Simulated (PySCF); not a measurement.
C7H11 (doublet state).
Geometry (GFN2-xTB, Å), atoms numbered from 1 in this order:
```
atom  x, y, z in Å
C1    -2.315    1.577   -0.352
C2    -2.192    0.302    0.384
C3    -1.829   -0.958   -0.316
C4    -0.372   -1.059   -0.363
C5     0.827   -1.072   -0.354
C6     2.279   -1.096   -0.362
C7     2.858    0.310   -0.204
H8    -1.335    2.053   -0.495
H9    -2.742    1.419   -1.342
H10   -2.935    2.284    0.198
H11   -2.068    0.336    1.454
H12   -2.219   -1.831    0.218
H13   -2.218   -0.964   -1.339
H14    2.623   -1.536   -1.303
H15    2.626   -1.734    0.457
H16    2.517    0.954   -1.011
H17    2.541    0.747    0.740
H18    3.946    0.273   -0.223
```

The hyperfine couplings belong to this conformer and change with its torsions.

The species is `C[CH]CC#CCC` [radical].

Computed, not measured: PySCF 2.14.0, UKS B3LYP, pcH-1 on C H, non-relativistic, mean-field spin-orbit, GIAO. Isolated species at its GFN2-xTB geometry (one conformer only). The geometry wasn't refined by DFT: couplings that depend on bond lengths, twists or pyramidal angles can differ widely from those at the functional's own minimum. No stability test was run, so a lower SCF solution isn't excluded.

The Mulliken spin populations are largest on C2 (+1.02), C1 (-0.08), H8 (+0.07) and C3 (-0.07). No atom but C2 exceeds +0.15. The angles at C2 add up to 357.4°, so it is nearly planar; its axial dipolar tensor and the negative coupling of its proton fit spin in a p orbital normal to that plane.

Question: Find Q in a(H) = Q·ρ(C) for the protons on the planar carbons that carry spin.

Answer: 
```tsv
H	C	ρ(C)	a(H) (G)	a/ρ (G)
H11	C2	+1.019	-20.50	-20.1
```

One proton gives one ratio, Q = -20.1 G, and no test of linearity. In McConnell's picture π spin on carbon polarises the C–H bond and leaves opposite spin at the proton, which makes Q negative, as found here.

Question: How do the β-proton couplings of this frozen conformer go with θ, the angle between the C–H bond and the normal to the plane of the spin centre's three neighbours, both seen down the bond from centre to carbon?

Answer: 
| β H | on | centre | θ (°) | cos²θ | a (G) |
| --- | --- | --- | --- | --- | --- |
| H8 | C1 | C2 | 1 | 1.00 | +55.50 |
| H9 | C1 | C2 | 62 | 0.22 | +11.08 |
| H10 | C1 | C2 | 60 | 0.25 | +15.11 |
| H12 | C3 | C2 | 55 | 0.33 | +15.59 |
| H13 | C3 | C2 | 66 | 0.16 | +5.98 |

Fitting the Heller–McConnell form a = ρ(B0 + B2 cos²θ), with Mulliken ρ = 1.02, gives B0 = -1.9 G and B2 = 56.4 G, with a largest miss of 2.5 G. By this fit the coupling would be 55.6 G at θ = 0° and -1.9 G at 90°.

Question: What would the freely rotating methyl group on C1 show?

Answer: Three equal couplings, a 1:3:3:1 quartet. The mean of the three values of this geometry estimates the splitting: 27.2 G, or 76.3 MHz (three bonds 120° apart have a mean cos²θ of 1/2 at any torsion).

Couplings in gauss use g_iso = 2.0026.

On Arm Neoverse V1, one thread, shared host, this took 65 s of wall time (grids of density and orbitals included) and 1.1 GiB of memory at its peak.
